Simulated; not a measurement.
All-electron atom: Sb II in [Kr] 4d10 5s2 5p1.5 5d0.5 (fractional occupations, a model configuration). Method: Dirac Kohn-Sham, PBE, spin-unpolarised, spherical densities, finite nucleus; open shells fill j = l - 1/2 first; Fermi nuclear charge, rms radius 4.6802 fm; computed with a radial shooting solver on a logarithmic mesh with Libxc functionals.

Normalised radial functions P(r) = r R(r) (large component), r in bohr:

r	4d3/2	5s1/2
0.001564	0.0000	0.0300
0.001835	0.0000	0.0343
0.002137	0.0000	0.0388
0.002507	0.0000	0.0441
0.002919	0.0001	0.0496
0.003425	0.0001	0.0560
0.003988	0.0001	0.0624
0.004642	0.0002	0.0692
0.005448	0.0003	0.0766
0.006342	0.0005	0.0836
0.007442	0.0008	0.0908
0.008664	0.0012	0.0969
0.01017	0.0018	0.1021
0.01184	0.0026	0.1052
0.01389	0.0040	0.1057
0.01617	0.0060	0.1026
0.01882	0.0089	0.0951
0.02209	0.0134	0.0815
0.02572	0.0196	0.0622
0.03018	0.0290	0.0347
0.03513	0.0417	0.0020
0.04123	0.0605	-0.0380
0.048	0.0849	-0.0788
0.05633	0.1193	-0.1203
0.06557	0.1616	-0.1525
0.07634	0.2144	-0.1709
0.08958	0.2810	-0.1678
0.1043	0.3526	-0.1379
0.1224	0.4315	-0.0759
0.1425	0.5010	0.0073
0.1672	0.5555	0.1074
0.1946	0.5742	0.1942
0.2284	0.5417	0.2507
0.2659	0.4476	0.2487
0.3096	0.2858	0.1805
0.3633	0.0478	0.0431
0.4229	-0.2235	-0.1226
0.4963	-0.5219	-0.2864
0.5778	-0.7782	-0.3820
0.678	-0.9772	-0.3772
0.7893	-1.0707	-0.2589
0.9263	-1.0609	-0.0358
1.078	-0.9633	0.2235
1.255	-0.8084	0.4739
1.473	-0.6189	0.6753
1.715	-0.4437	0.7764
2.013	-0.2863	0.7793
2.343	-0.1722	0.6969
2.75	-0.0903	0.5514
3.201	-0.0433	0.3943
3.756	-0.0172	0.2444
4.373	-0.0061	0.1365
5.091	-0.0018	0.0663
5.974	-0.0004	0.0261
6.955	-0.0001	0.0089
8.161	0.0000	0.0023
9.501	0.0000	0.0005
11.15	0.0000	0.0001
12.98	0.0000	0.0000
15.23	0.0000	0.0000
17.73	0.0000	0.0000

4d3/2: eigenvalue -44.194 eV, 1 radial node at r = 0.374 bohr, <r> = 1.02 bohr, 90 % of the charge inside 1.57 bohr. 5s1/2: eigenvalue -21.787 eV, 4 radial nodes at r = 0.0354, 0.141, 0.379, 0.947 bohr, <r> = 2.14 bohr, 90 % of the charge inside 3.12 bohr.

The run behind this needed 0.14 s (wall time) on one thread of Arm Neoverse V2. The host was shared with other jobs, which can slow a run.
